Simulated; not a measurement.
Coulomb parameter of the 6d shell of the rutherfordium ion Rf2+ in the model configuration [Rn] 5f14 6d1 7s1, as a second difference U = [E(n + 0.5) + E(n - 0.5) - 2 E(n)] / (0.5)^2 with all orbitals relaxed. "Bare": the charge of the atom changes with n. "Screened": the 7s shell takes up the change at fixed total charge, which measures U(6d,6d) + U(7s,7s) - 2 U(6d,7s). All-electron calculation, Dirac Kohn-Sham, PBEsol, spin-unpolarised, spherical densities, point nucleus; open shells are shared between the two j in proportion to 2j + 1. Program: a radial shooting solver on a logarithmic mesh with Libxc functionals.

case                   configuration  E - E(n) (eV)
start              [Rn] 5f14 6d1 7s1          0.000
bare +0.5        [Rn] 5f14 6d1.5 7s1         -7.460
bare -0.5        [Rn] 5f14 6d0.5 7s1          9.743
screened +0.5  [Rn] 5f14 6d1.5 7s0.5          1.231
screened -0.5  [Rn] 5f14 6d0.5 7s1.5         -1.163

U(bare) = 9.133 eV, U(screened by 7s) = 0.272 eV.

Run times: 5 timed runs behind this took 0.26 s of wall time each, on one thread (processor not recorded).
